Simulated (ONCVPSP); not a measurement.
How hard is this Fr ONCV potential?

```json
{
 "Element": "Fr",
 "Generator": "ONCVPSP 4.0.1",
 "Type": "optimised norm-conserving Vanderbilt (ONCV)",
 "Functional": "PBE",
 "Relativity": "scalar-relativistic",
 "Frozen core": "[Xe] 4f14 5d10",
 "Valence charge": "9",
 "Reference configuration": "6s2 6p6 7p1",
 "Partial waves": "6s: rc 2.05 bohr, ncon 5, nbas 8, qcut 3.3 1/bohr, 3 projectors, debl 2.5 Ha; 6p+7p: rc 3.70 bohr, ncon 4, nbas 8, qcut 3.6 1/bohr, 2 projectors; d scattering state at 0.19 Ha: rc 3.25 bohr, ncon 4, nbas 7, qcut 2.9 1/bohr, 1 projector",
 "Local potential": "polynomial inside 1.50 bohr (lpopt 5, dvloc0 -1 Ha)",
 "Core correction": "Teter function, fcfact 2.75, rcfact 1.55"
}
```

In the d channel the program set the typed energies aside and used 0.050 Ha.

Question: For each optimised wave give the share of its norm inside rc, the residual kinetic energy above qcut (Ha) and the cutoffs (Ha) for errors of 10, 1, 0.1 and 0.01 mHa per electron.

Answer:

| wave | norm inside rc | residual KE | 10 mHa | 1 mHa | 0.1 mHa | 0.01 mHa |
| --- | --- | --- | --- | --- | --- | --- |
| 6s | 0.728 | 3.3e-02 | 13.0 | 33.2 | 39.8 | 44.2 |
| s projector 2 | 0.091 | 5.2e-02 | 7.9 | 28.3 | 38.0 | 43.2 |
| s projector 3 | 0.107 | 3.4e-01 | 15.6 | 33.0 | 55.3 | 66.8 |
| 6p | 0.950 | 2.6e-08 | 2.4 | 3.3 | 4.0 | 4.7 |
| 7p | 0.031 | 1.7e-06 | 1.3 | 2.3 | 3.2 | 4.2 |
| d projector 1 | 0.148 | 6.0e-06 | 1.5 | 2.5 | 3.3 | 4.2 |

The occupied waves need 33 Ha and 40 Ha for 1 and 0.1 mHa. Note: no bound ghost flagged but for a GHOST(-) flag that falls on a real empty level of the atom; GHOST(+) flagged for d at 14.8 eV, s at 68.1 eV. 4 of 4 tests not solved or not reliable.

Time and hardware: the ONCVPSP run behind this took 7.1 s (wall time) on one thread (processor not recorded).
